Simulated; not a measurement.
Fractional charge and spin in the 6p shell of curium: the spin-up occupation runs from 2 to 3 and the spin-down occupation from 2 to 3; the fullest corner is Cm3+, [Hg] 5f(up 3.5, down 3.5) 6p(up 3, down 3). Method: scalar-relativistic Kohn-Sham, PBE, spin-polarised, spherical densities, finite nucleus; Fermi nuclear charge, rms radius of each element as measured or else 0.836 A^(1/3) + 0.57 fm; computed with a radial shooting solver on a logarithmic mesh with Libxc functionals. Energy (eV) minus the two flat planes that join the four corners (they meet along the diagonal where the two added fractions sum to one electron); zero is where a piecewise linear energy would lie.

\begin{tabular}{lrrrrr}
down \ up & 2 & 2.25 & 2.5 & 2.75 & 3 \\ \hline
2 & 0.000 & -1.198 & -1.593 & -1.192 & 0.000 \\
2.25 & -1.198 & -1.541 & -1.089 & 0.151 & -1.147 \\
2.5 & -1.593 & -1.089 & 0.201 & -1.049 & -1.525 \\
2.75 & -1.192 & 0.151 & -1.049 & -1.477 & -1.140 \\
3 & 0.000 & -1.147 & -1.525 & -1.140 & 0.000 \\
\end{tabular}

Corners above the fullest one (they belong to Cm4+ and the next ion): (up 3, down 2) 55.669 eV, (up 2, down 3) 55.669 eV, (up 2, down 2) 124.62 eV. With half an added electron in each spin the energy lies 0.201 eV from the planes, and with half an added electron in spin up alone -1.593 eV. The planes are only a guide here: the flat-plane condition holds for ground states with one frontier orbital, while this shell lies below other occupied shells, so the corners above the fullest one are inner-hole states and not the ground states of those ions.

Timing: 15 timed runs behind this needed 0.31 to 0.32 s of wall time each (median 0.32 s), on one thread (processor not recorded).
